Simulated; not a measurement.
Species: Md I. Configuration: [Xe] 4f14 5d10 5f13 6s1.75 6p6 7s2 6d0.25 (fractional occupations, a model configuration). All-electron calculation, scalar-relativistic Kohn-Sham, Wu-Cohen GGA, spin-polarised, spherical densities, point nucleus; open shells are filled with parallel spins first (spin-orbit coupling, left out, can overturn this in heavy ions). Program: a radial shooting solver on a logarithmic mesh with Libxc functionals.

X-ray form factor f0, the Fourier transform of the density (f0(0) = 101):

sin(theta)/lambda (1/angstrom),f0 (electrons)
0.05,99.487
0.1,95.837
0.15,91.318
0.2,86.512
0.25,81.651
0.3,76.909
0.4,68.297
0.5,61.128
0.6,55.240
0.8,46.202
1,39.589
1.25,33.346
1.5,28.332
2,20.625

Cost: the run behind this needed 0.5 s of wall time on one thread (processor not recorded).
